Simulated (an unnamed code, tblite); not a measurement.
Removing an electron: fac-Mo(C2H4)3(CO)3 (C9H12MoO3). Charge 0, multiplicity 1. Geometry: PBE-D4/def2-SVP. The unnamed code, gas phase; energy differences of separate SCF runs; the oxidised species was run as a doublet alone.

```xyz
25

Mo    0.210   -0.398   -0.249
C     0.454    1.988   -0.538
C     1.757    1.516   -0.438
H     0.026    2.219   -1.526
H    -0.035    2.463    0.325
H     2.320    1.588    0.505
H     2.369    1.348   -1.339
C    -0.455   -2.269   -0.291
O    -0.816   -3.377   -0.352
C    -2.090    0.272    0.056
C    -1.957    0.108   -1.317
H    -2.558   -0.518    0.663
H    -2.070    1.278    0.503
H    -1.810    0.971   -1.984
H    -2.296   -0.816   -1.812
C     2.032   -1.145    0.009
O     3.089   -1.622    0.135
C     0.299    0.273    2.069
C    -0.097   -1.058    2.109
H     1.348    0.542    2.266
H    -0.439    1.080    2.194
H    -1.154   -1.335    2.246
H     0.630   -1.859    2.316
C     0.518   -0.558   -2.205
O     0.726   -0.689   -3.346
```

In the def2 sets Mo takes a core potential; there is no spin–orbit coupling. The xTB rows come from tblite.

```csv
level,−HOMO (eV),vertical IE (eV),−LUMO (eV),HOMO–LUMO gap (eV)
GFN1-xTB,11.23,13.62,8.54,2.69
GFN2-xTB,9.82,12.17,7.14,2.68
PBE-D4/def2-TZVP,5.45,7.80,2.22,3.23
r2SCAN-D4/def2-TZVP,5.56,7.74,2.08,3.48
```

Relaxing the oxidised species (PBE-D4/def2-SVP) changes its energy by -0.37 eV at PBE-D4/def2-TZVP, so the adiabatic ionisation energy to this nearest minimum is 7.43 eV.   Raw xTB energy differences between charge states are shifted by several eV; the methods need an empirical correction for them.

Wall times with 25 atoms in the input: PBE-D4/def2-TZVP single point in the unnamed code (3 runs), 64 s to 1.8 min each on 4 threads; r2SCAN-D4/def2-TZVP single point in the unnamed code (2 runs), 2 to 7.6 min each on 4 threads. They ran on Intel Xeon at 2.5 GHz. The times give a sense of scale, and aren't a controlled comparison. The hosts were shared, so the times are rough. The unnamed code was a development build.
